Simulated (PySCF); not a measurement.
A PySCF script (with the pyscf-properties extension) for the NMR shieldings of SMILES B1SC[C@@H](C2CCC2)S1, C6H11BS2, on a GFN2-xTB geometry:

```python
import basis_set_exchange as bse
import numpy as np
from pyscf import gto, dft
from pyscf.prop import nmr

atoms = """
B     3.110014    0.456281    0.027823
S     2.796750   -1.213041    0.539213
C     1.409880   -1.500035   -0.634545
C     0.676264   -0.202164   -0.911939
C    -0.296550    0.163055    0.196497
C    -1.149442    1.423244   -0.029809
C    -2.412663    0.617041    0.307447
C    -1.586445   -0.677586    0.274323
S     1.924026    1.156624   -1.088117
H     4.038779    1.049781    0.394841
H     1.853518   -1.911665   -1.542450
H     0.748440   -2.240434   -0.186932
H     0.153333   -0.256546   -1.870068
H     0.237667    0.189019    1.149445
H    -0.929796    2.265233    0.622066
H    -1.116215    1.763626   -1.062901
H    -2.808918    0.841515    1.294973
H    -3.220465    0.679789   -0.417747
H    -1.674889   -1.320955    1.146969
H    -1.758437   -1.272104   -0.621822
"""
names = dict.fromkeys(["B", "S", "C", "H"], "pcSseg-1")
basis = {el: gto.basis.parse(bse.get_basis(n, elements=[el], fmt="nwchem")) for el, n in names.items()}
mol = gto.M(atom=atoms, basis=basis, charge=0, verbose=0)
mf = dft.RKS(mol, xc="PBE0")
mf.grids.level = 2
mf.grids.alignment = dft.numint.BLKSIZE   # the property module wants whole blocks of grid points
mf.conv_tol = 1e-9
mf.kernel()

calc = nmr.RKS(mf)   # GIAO
C = mf.mo_coeff
Co = C[:, mf.mo_occ > 0]
resp = mf.gen_response(singlet=True, hermi=2)
def vind(x):   # induced exchange potential for any number of trial vectors
    d = np.einsum("pi,xij,qj->xpq", C, 2 * x.reshape(-1, C.shape[1], Co.shape[1]), Co, optimize=True)
    return np.einsum("xpq,pi,qj->xij", resp(d - d.transpose(0, 2, 1)), C, Co, optimize=True).ravel()
mo1, _ = nmr.rhf.solve_mo1(calc, with_cphf=vind)
sigma = calc.kernel(mo1)
for i, s in enumerate(sigma):   # ppm
    print("%2d %-2s %9.2f" % (i, mol.atom_pure_symbol(i), np.trace(s) / 3))
```

**Question.** Give the expected output.

**Answer.** 
```
 0 B      42.16
 1 S     417.18
 2 C     141.63
 3 C     118.22
 4 C     150.55
 5 C     159.66
 6 C     171.97
 7 C     159.88
 8 S     369.73
 9 H      25.21
10 H      28.57
11 H      28.57
12 H      28.20
13 H      29.36
14 H      29.50
15 H      30.01
16 H      29.82
17 H      29.89
18 H      29.58
19 H      30.15
```

These numbers come from an equivalent density-fitted implementation of the same equations, which agrees with the script to about 0.01 ppm for H and up to a few tenths of a ppm for heavy atoms, so last digits may differ.

Size and cost of the density-fitted run: 222 basis functions, 43 s wall time on 1 thread of an Arm Neoverse V1, shared host; peak memory 0.93 GiB.
